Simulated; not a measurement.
Reactions of H6OSi2, SMILES `O[SiH2][SiH3]`.

Computed with an electronic-structure code on PBE0-D4/def2-TZVP structures; ΔE is electronic, products minus reactants. CCSD(T)/CBS is the MP2 limit (def2-TZVPP, def2-QZVPP) plus CCSD(T) − MP2 in def2-TZVPP, frozen cores. This one scheme is used for every species, atoms too. Functionals use def2-TZVPP. Open shells (•) are unrestricted, without spin–orbit coupling. Bonds to Br, Ge are less sure, by a few kJ/mol each and by 10 to 20 or more in all where they break to atoms, as the def2 sets lack core-valence functions. Scalar relativity is left out up to krypton. Each species was taken in one conformer, which may not be the lowest.

```csv
reaction,B2PLYP (kJ/mol),ωB97X-V (kJ/mol)
`O[SiH2][SiH3]` + `[OH][Al]([Cl])[Br]` → `[SiH3][O][Al]([Cl])[Br]` + `O[SiH3]`,-118,-110
`O[SiH2][SiH3]` + H• → `O[SiH][SiH3]`• + H₂,-69,-58
`O[SiH2][SiH3]` + `C[SiH](O)F` → `O[SiH2]C[SiH](O)F` + SiH₄,-32,-34
`O[SiH2][SiH3]` + `[NH2][GeH3]` → `[SiH3][SiH2][NH][GeH3]` + H₂O,31,28
`O[SiH2][SiH3]` + `CSS` → `CSS[SiH2][SiH3]` + H₂O,26,21
`O[SiH2][SiH3]` + `C=NCS` → `C=NCS[SiH3]` + `O[SiH3]`,-63,-61
```

Q: Give the CCSD(T)/CBS values in the same order. (Estimate.)

A: The calculation gave: -114, -65, -35, 22, 11, -65 kJ/mol.

Largest T1 diagnostic: 0.016, for `O[SiH][SiH3]`•.

Wall-clock times of runs on species here (2 to 13 atoms): CCSD(T)/def2-QZVPP single point (3 runs), 0.15 to 12 s each on 2 threads; PBE0-D4/def2-TZVP vibrational analysis (14 runs), 0.15 s to 3.5 min each on 2 to 4 threads. They ran on various AMD EPYC and Arm Neoverse processors (where recorded). Some hosts were shared, so the times are rough. The program was a development build.
